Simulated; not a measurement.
Results of a calculation; reference values are marked as such.
Lv I, 116 electrons, occupied as [Rn] 5f14 6d10 7s2 7p3 7d1 (a chosen configuration; the ground configuration is not known). Code: a radial shooting solver on a logarithmic mesh with Libxc functionals. Model: Dirac Kohn-Sham, BLYP, spin-unpolarised, spherical densities, finite nucleus; open shells fill j = l - 1/2 first; Fermi nuclear charge, rms radius 6.12 fm (estimated from 0.836 A^(1/3) + 0.57 fm).

Unscreened Slater integrals over Kohn-Sham orbitals (eV). Large and small components are both included. Empty in this configuration: 7d5/2.

F0(7d3/2,7d3/2): 2.9161
F2(7d3/2,7d3/2): 1.4120
F0(7d3/2,7p3/2): 3.8522
F2(7d3/2,7p3/2): 1.1981
G1(7d3/2,7p3/2): 1.0177
G3(7d3/2,7p3/2): 0.61405
F0(7d3/2,7p1/2): 3.9403
G1(7d3/2,7p1/2): 0.36924
F0(7d3/2,7s1/2): 3.9645
G2(7d3/2,7s1/2): 0.13499
F0(7d3/2,7d5/2): 2.8001
F2(7d3/2,7d5/2): 1.3574
G2(7d3/2,7d5/2): 1.3538
G4(7d3/2,7d5/2): 0.85726
F0(7p3/2,7p3/2): 7.6501
F2(7p3/2,7p3/2): 4.1253
F0(7p3/2,7p1/2): 8.6946
G2(7p3/2,7p1/2): 3.7199
F0(7p3/2,7s1/2): 9.0640
G1(7p3/2,7s1/2): 3.6249
F0(7p3/2,7d5/2): 3.5717
F2(7p3/2,7d5/2): 1.0020
G1(7p3/2,7d5/2): 0.75184
G3(7p3/2,7d5/2): 0.45790
F0(7p1/2,7p1/2): 10.584
F0(7p1/2,7s1/2): 11.385
G1(7p1/2,7s1/2): 7.6518
F0(7p1/2,7d5/2): 3.6356
G3(7p1/2,7d5/2): 0.15811
F0(7s1/2,7s1/2): 12.450
F0(7s1/2,7d5/2): 3.6536
G2(7s1/2,7d5/2): 0.079892
F0(7d5/2,7d5/2): 2.6985
F2(7d5/2,7d5/2): 1.3196
F4(7d5/2,7d5/2): 0.83700

Timing: the run behind this took 0.2 s (wall time) on one thread (processor not recorded).
